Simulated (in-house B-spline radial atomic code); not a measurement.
Successive ionisation energies of rutherfordium; each step leads to the configuration of the next row (after the last: bare). Dirac energy differences include first-order Breit, QED and recoil terms. NIST's values go from ground level to ground level; the uncertainty of those that are theory runs from under 0.1 % in few-electron ions to several per cent in heavy many-electron ones. Computed with a B-spline radial code for spherical atoms: Dirac-Hartree-Fock, jj configuration that fills j = l - 1/2 first, finite nuclei.

For ions that NIST doesn't list, the configuration is carried over from the isoelectronic series.

A number in brackets counts the electrons of a j subshell.

| ion | configuration | ionisation energy (eV) | tabulated value (eV) | tabulated kind | computed minus tabulated (eV) | highest orbital | largest mean radius (bohr) |
| --- | --- | --- | --- | --- | --- | --- | --- |
| Rf94+ | [He] 2s2 2p6 | 33074.3 | 33100 | tabulated theory | -26 | 2p3/2 | 0.047674 |
| Rf95+ | [He] 2s2 2p1/2(2) 2p3/2(3) | 33583.0 | 33600 | tabulated theory | -17 | 2p3/2 | 0.047461 |
| Rf96+ | [He] 2s2 2p1/2(2) 2p3/2(2) | 34095.3 | 34100 | tabulated theory | -5 | 2p3/2 | 0.04725 |
| Rf97+ | [He] 2s2 2p1/2(2) 2p3/2(1) | 34611.3 | 34600 | tabulated theory | 11 | 2p3/2 | 0.047041 |
| Rf98+ | [He] 2s2 2p1/2(2) | 42653.3 | 42700 | tabulated theory | -47 | 2p1/2 | 0.045128 |
| Rf99+ | [He] 2s2 2p1/2(1) | 43387.6 | 43400 | tabulated theory | -12 | 2p1/2 | 0.044942 |
| Rf100+ | [He] 2s2 | 44278.7 | 44300 | tabulated theory | -21 | 2s1/2 | 0.044757 |
| Rf101+ | [He] 2s1 | 44848.4 | - | - | - | 2s1/2 | 0.044596 |
| Rf102+ | 1s2 | 174264.3 | 174265 | tabulated theory | -1 | 1s1/2 | 0.011186 |
| Rf103+ | 1s1 | 177134.4 | 177142 | tabulated theory | -8 | 1s1/2 | 0.011127 |

Q: Where is the largest jump?

A: From Rf101+ to Rf102+, by a factor of 3.89 (44848 to 174260 eV); the highest orbital goes from 2s1/2 to 1s1/2.

Run times: 10 timed runs behind this took 0.08 to 0.34 s of wall time each (median 0.16 s), on one thread (processor not recorded).
